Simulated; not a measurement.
Geometry optimisation of `C1=NCO[SiH2]1`.

```yaml
crystal:
  periodic: [false, false, false]
  atoms:
    - {symbol: C, position_ang: [-0.873137, 0.453621, 0.806387]}
    - {symbol: N, position_ang: [-0.727678, -0.825125, 0.878981]}
    - {symbol: C, position_ang: [0.266592, -1.354308, -0.028501]}
    - {symbol: O, position_ang: [0.903318, -0.368396, -0.836641]}
    - {symbol: Si, position_ang: [0.306747, 1.182989, -0.502258]}
    - {symbol: H, position_ang: [-1.616102, 0.937867, 1.469382]}
    - {symbol: H, position_ang: [-0.230932, -2.110831, -0.679850]}
    - {symbol: H, position_ang: [1.031035, -1.895396, 0.577302]}
    - {symbol: H, position_ang: [1.371603, 2.110206, 0.016185]}
    - {symbol: H, position_ang: [-0.348345, 1.818176, -1.697987]}
basis:
  gaussian: {orbitals: def2-TZVP}
hamiltonian: {xc: pbe0, dispersion: d4}
relax: {f_tol: 0.005, max_steps: 150}
```

```sh
$ dft run in.yaml --threads 4 --pin off --events-out ev --progress --plain --max-ram 10444MiB
```

Output, abridged:

```
Functional definition: PBE0
mean field -13562.82380499 eV, -498.4245816211 hartree, gradient 3.1e-5 eV, S^2 0.000000; 0 other end points of the search recorded, 0 dependent functions left out
relax step   1: F+E_penalty+E_count = -13563.00854373 eV  Δ(F+E_penalty+E_count) = +0.000e0 eV  max|allowed force component| = 1.119e0 eV/Å  Δτ_max = 0.0000 Å  (29 SCF iters, accepted)
mean field -13562.88293952 eV, -498.4267547750 hartree, gradient 1.3e-5 eV, S^2 0.000000; 0 other end points of the search recorded, 0 dependent functions left out
relax step   2: F+E_penalty+E_count = -13563.06847329 eV  Δ(F+E_penalty+E_count) = -5.993e-2 eV  max|allowed force component| = 6.412e-1 eV/Å  Δτ_max = 0.0289 Å  (33 SCF iters, accepted)
mean field -13562.89505998 eV, -498.4272001939 hartree, gradient 1.3e-5 eV, S^2 0.000000; 0 other end points of the search recorded, 0 dependent functions left out
relax step   3: F+E_penalty+E_count = -13563.08106061 eV  Δ(F+E_penalty+E_count) = -1.259e-2 eV  max|allowed force component| = 8.107e-2 eV/Å  Δτ_max = 0.0130 Å  (34 SCF iters, accepted)
mean field -13562.89530750 eV, -498.4272092900 hartree, gradient 1.3e-5 eV, S^2 0.000000; 0 other end points of the search recorded, 0 dependent functions left out
relax step   4: F+E_penalty+E_count = -13563.08130231 eV  Δ(F+E_penalty+E_count) = -2.417e-4 eV  max|allowed force component| = 1.242e-2 eV/Å  Δτ_max = 0.0019 Å  (35 SCF iters, accepted)
mean field -13562.89532901 eV, -498.4272100804 hartree, gradient 1.3e-5 eV, S^2 0.000000; 0 other end points of the search recorded, 0 dependent functions left out
relax step   5: F+E_penalty+E_count = -13563.08131475 eV  Δ(F+E_penalty+E_count) = -1.244e-5 eV  max|allowed force component| = 6.563e-3 eV/Å  Δτ_max = 0.0010 Å  (35 SCF iters, accepted)
mean field -13562.89533315 eV, -498.4272102325 hartree, gradient 1.3e-5 eV, S^2 0.000000; 0 other end points of the search recorded, 0 dependent functions left out
relax step   6: F+E_penalty+E_count = -13563.08131841 eV  Δ(F+E_penalty+E_count) = -3.661e-6 eV  max|allowed force component| = 1.790e-3 eV/Å  Δτ_max = 0.0004 Å  (35 SCF iters, accepted)
mean field -13562.89533315 eV, -498.4272102325 hartree, gradient 1.3e-5 eV, S^2 0.000000; 1 other end points of the search recorded, 0 dependent functions left out
Total energy: -13563.08134841 eV, -498.4340461672 hartree
Atom 0 at    -0.865467     0.453626     0.798934 Å, force    -0.000910     0.001102    -0.000625 eV/Å
Atom 1 at    -0.723159    -0.808541     0.871618 Å, force     0.000353    -0.000420    -0.000306 eV/Å
Atom 2 at     0.264736    -1.342900    -0.028565 Å, force    -0.000561    -0.001790     0.001223 eV/Å
Atom 3 at     0.890511    -0.354423    -0.825463 Å, force     0.000948     0.001000    -0.001089 eV/Å
Atom 4 at     0.306144     1.155198    -0.496769 Å, force    -0.000598    -0.000449     0.001084 eV/Å
Atom 5 at    -1.597179     0.925866     1.452380 Å, force     0.000655     0.000286    -0.000005 eV/Å
Atom 6 at    -0.225916    -2.076620    -0.677617 Å, force     0.000220     0.000230     0.000085 eV/Å
Atom 7 at     1.022736    -1.864075     0.566556 Å, force    -0.000061     0.000097    -0.000342 eV/Å
Atom 8 at     1.354070     2.074740     0.016665 Å, force     0.000176     0.000015     0.000093 eV/Å
Atom 9 at    -0.343377     1.785933    -1.674739 Å, force    -0.000222    -0.000071    -0.000118 eV/Å
Dipole moment:    -0.042053     0.177996     0.011777 e Å
```

Run time 15 s (4 threads of an Arm Neoverse V2 on a shared host); peak host memory 0.46 GiB.
